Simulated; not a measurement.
System: CH3Mg, charge 1, singlet. No result for the triplet is given here. CH3Mg+ (SMILES [CH3][Mg+]).
B3LYP-D3(BJ)/def2-TZVP minimum from the program:
```xyz
5

Mg    -0.6598    -0.3921    -0.5360
C      0.8075     0.4799     0.6560
H      1.2964    -0.3340     1.1867
H      0.2920     1.1615     1.3290
H      1.4842     0.9987    -0.0193
```
Charge +1, spin multiplicity 1.

Total energies in def2-TZVPP, 8 correlated electrons, 6 frozen orbitals. Open shells are spin-unrestricted; no spin-orbit coupling. Cores are frozen in correlated methods. No relativity. The restricted determinant of CH3Mg+ ([CH3][Mg+], singlet) is unstable towards broken spin symmetry in at least one set run. UCCSD(T) starts from a broken-symmetry unrestricted determinant (-238.97168 Eh, ⟨S²⟩ = 0.36), which lies below the restricted one; all other rows use the restricted determinant.

```
method    program  energy (Eh)  minus CCSDT(Q) (mEh)
--------  -------  -----------  --------------------
HF        unnamed   -238.96895                233.40
MP2       unnamed   -239.17551                 26.84
CCSD      unnamed   -239.19294                  9.42
CCSD(T)   unnamed   -239.20147                  0.89
UCCSD(T)  unnamed   -239.20064                  1.71
CCSDT(Q)  unnamed   -239.20235                  0.00
```

Rough core times of the program's runs on a shared machine: CCSD(T) under 20 s, UCCSD(T) 20 s, CCSDT(Q) 2 min.
